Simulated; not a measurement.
Consider the ligand exchange at a Ti–N bond: `[NH2][Ti]([F])([F])[Cl]` + CH₃SH → `C[S][Ti]([F])([F])[Cl]` + NH₃.

Calculated with an electronic-structure code (gas phase, PBE0-D4/def2-TZVP geometries, no zero-point term in ΔE). CCSD(T)/CBS is the MP2 limit (def2-TZVPP, def2-QZVPP) plus CCSD(T) − MP2 in def2-TZVPP, frozen cores. This one scheme is used for every species. DFT in def2-TZVPP. For Ti outer-core shells are correlated without core-valence functions, which leaves a few kJ/mol of doubt a bond. Scalar relativity is left out up to krypton. Each species was taken in one conformer, which may not be the lowest.

| species | PBE0 energy (Eh) |
| --- | --- |
| `[NH2][Ti]([F])([F])[Cl]` | -1565.09032 |
| CH₃SH | -438.53753 |
| `C[S][Ti]([F])([F])[Cl]` | -1947.11926 |
| NH₃ | -56.51575 |

**Question.** Work out ΔE.

**Answer.** ΔE = (-1947.11926) + (-56.51575) − (-1565.09032) − (-438.53753) = -0.00716 Eh = -18.8 kJ/mol. CCSD(T)/CBS gives -22.1 kJ/mol.

Largest T1 diagnostic among the species: 0.025, so the coupled-cluster value is less sure than usual.

From BLYP to BHLYP (50 % exact exchange), in def2-TZVPP and without D4, ΔE moves by +10.4 kJ/mol. Leaving LDA and LC-ωPBE aside and taking each functional with its dispersion term where it has one, the values, not all of them listed here, spread over 18.2 kJ/mol, from PBE-D4 to CAM-B3LYP-D4.

Wall times of runs on species here (4 to 9 atoms): PBE0-D4/def2-TZVPP single point (4 runs), 0.35 to 6.5 s each on 2 to 4 threads, plus one NVIDIA H100 GPU for one of the runs; MP2/def2-QZVPP single point, 29 s on 4 threads. They ran on various AMD EPYC, Arm Neoverse and Intel Xeon processors (where recorded). Some hosts and some GPUs were shared with other jobs. The program was a development build.
